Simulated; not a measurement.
The numbers below are computed, except where a source is named.
Ra18+, 70 electrons, occupied as [Xe] 4f14 5d2. Code: a radial shooting solver on a logarithmic mesh with Libxc functionals. Model: scalar-relativistic Kohn-Sham, PBE, spin-unpolarised, spherical densities, point nucleus.

Unscreened Slater integrals over Kohn-Sham orbitals (cm^-1).

\begin{tabular}{lr}
integral & value \\ \hline
F0(5d,5d) & 228390 \\
F2(5d,5d) & 122360 \\
F4(5d,5d) & 84437 \\
F0(5d,5p) & 240240 \\
F2(5d,5p) & 127600 \\
G1(5d,5p) & 159730 \\
G3(5d,5p) & 101760 \\
F0(5d,5s) & 249070 \\
G2(5d,5s) & 115280 \\
F0(5d,4f) & 285260 \\
F2(5d,4f) & 83409 \\
F4(5d,4f) & 41886 \\
G1(5d,4f) & 24886 \\
G3(5d,4f) & 26173 \\
G5(5d,4f) & 21896 \\
F0(5p,5p) & 254990 \\
F2(5p,5p) & 138400 \\
F0(5p,5s) & 266340 \\
G1(5p,5s) & 178780 \\
F0(5p,4f) & 311600 \\
F2(5p,4f) & 100950 \\
G2(5p,4f) & 32565 \\
G4(5p,4f) & 29764 \\
F0(5s,5s) & 280180 \\
F0(5s,4f) & 336260 \\
G3(5s,4f) & 40643 \\
F0(4f,4f) & 522420 \\
F2(4f,4f) & 268330 \\
F4(4f,4f) & 172980 \\
F6(4f,4f) & 125870 \\
\end{tabular}

Derived for the open shells (J is the average intra-shell exchange parameter used in DFT+U). 5d: Racah B = F2/49 - 5 F4/441 = 1540 cm^-1, C = 35 F4/441 = 6701 cm^-1, C/B = 4.35, F4/F2 = 0.690, J = (F2 + F4)/14 = 14770 cm^-1.

The run behind this took 0.17 s of wall time on one thread (processor not recorded).
